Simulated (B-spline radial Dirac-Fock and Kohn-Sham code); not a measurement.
K-line shifts caused by a second vacancy in At⁻

System: astatine as At⁻ in the configuration [Xe] 4f14 5d10 6s2 6p6.

These are calculated numbers from a radial atomic solver; the model is multi-electron Dirac-Fock with separately optimised hole states, Breit and Lamb-shift corrections added in first order. Each two-hole energy is an average over J within one jj subconfiguration, not an observable level; in light atoms, where LS coupling holds, the j-resolved values are not observed lines, and for a K spectator the Kα1 hypersatellite is nearly forbidden. Electron correlation is not included.

Lines without a spectator: Kα2 (K-L2) 78942.1 eV, Kα1 (K-L3) 81512.1 eV, Kβ3 (K-M2) 91717.9 eV, Kβ1 (K-M3) 92303.0 eV. Shifts in eV with one spectator hole (a dash: not computed, or left out as unreliable):

```
spectator hole      Kα2      Kα1      Kβ3      Kβ1
        K (1s)  +1221.7  +1348.4  +1591.6  +1621.8
    L2 (2p1/2)   +165.3   +232.5        –   +417.2
    L3 (2p3/2)   +105.9   +123.5   +281.9        –
    M2 (3p1/2)        –    +38.6    +68.7    +82.1
    M3 (3p3/2)   +17.12        –    +52.0    +53.9
    M4 (3d3/2)    +5.21    +2.14        –        –
    M5 (3d5/2)    -0.91    +4.10        –        –
```
